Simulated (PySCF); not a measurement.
PySCF input:

```python
from pyscf import gto, scf, dft

mol = gto.M(
    atom='''
    Ge    0.00040522   -0.00202303    0.78345312
    Cl    1.18921371    1.36574987   -0.73446121
    Cl   -1.18997648   -1.36194181   -0.74027408
    ''',
    basis='def2-tzvpd',
    charge=-1,
    spin=1,
    verbose=4,
)

mf = dft.UKS(mol, xc='tpssh').density_fit(auxbasis='def2-universal-jkfit')
mf.grids.level = 3
mf.conv_tol = 1e-9
mf.max_cycle = 100
mf.max_memory = 1500
mf.kernel()
if not mf.converged:
    mf = mf.newton()
    mf.kernel(mf.make_rdm1())
for _ in range(2):
    mo, _, stable, _ = mf.stability(return_status=True)
    if stable:
        break
    mf.kernel(mf.make_rdm1(mo, mf.mo_occ))
mf.analyze()
```

Which total energy does the run end on?

-2997.56679 Eh (TPSSh/def2-TZVPD).
